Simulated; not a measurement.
Input (LC-wPBE/def2-TZVPD):

Input:
```yaml
crystal:
  periodic: [false, false, false]
  atoms:
    - {symbol: Cd, position_ang: [0.00000000, 0.00000000, 0.00000000]}
    - {symbol: F, position_ang: [-0.00000000, -0.00000000, -1.98321814]}
    - {symbol: F, position_ang: [0.00000000, 0.00000000, 1.98321814]}
basis:
  gaussian:
    orbitals: def2-TZVPD
hamiltonian:
  xc: {name: LC-wPBE}
total_charge: 1
magnetization: {spin_polarized: true, initial_magnetization: 1}
output: {forces: true}
```

End of the output:

```
integrals: 0.04 GiB planned
763 factors; their error is unknown
integrals: 0.07 GiB planned
190 factors; integrals over basis functions are off by at most 7.0e-5 eV
mean field: 0.44 GiB planned
mean field evaluation 1: about -9962.4942 eV, gradient 8.7e1 eV
mean field evaluation 2: about -9897.3569 eV, gradient 1.7e2 eV
mean field evaluation 4: about -9985.5789 eV, gradient 4.7e0 eV
mean field evaluation 8: about -9985.7753 eV, gradient 1.9e-1 eV
mean field evaluation 16: about -9985.7731 eV, gradient 1.5e-4 eV
mean field evaluation 32: about -9986.4853 eV, gradient 5.1e0 eV
mean field evaluation 64: about -9985.7731 eV, gradient 1.1e-5 eV
mean field -9986.57263969 eV, -366.9997753667 hartree, gradient 4.5e-6 eV, S^2 0.761543; 7 other end points of the search recorded, 0 dependent functions left out
the calculation of the forces begins
reference -9986.57263970 eV, -366.9997753671 hartree; 19, 18 occupied and 101, 102 virtual orbitals, 763 factors
Total energy: -9986.57263970 eV, -366.9997753671 hartree
Atom 0 at     0.000000     0.000000     0.000000 Å, force    -0.000000    -0.000000     0.000000 eV/Å
Atom 1 at    -0.000000    -0.000000    -1.983218 Å, force     0.000000     0.000000     0.556759 eV/Å
Atom 2 at     0.000000     0.000000     1.983218 Å, force     0.000000     0.000000    -0.556759 eV/Å
Dipole moment:    -0.000000    -0.000000     0.000000 e Å
```

The spin state was set by rule; other spins were not relaxed.
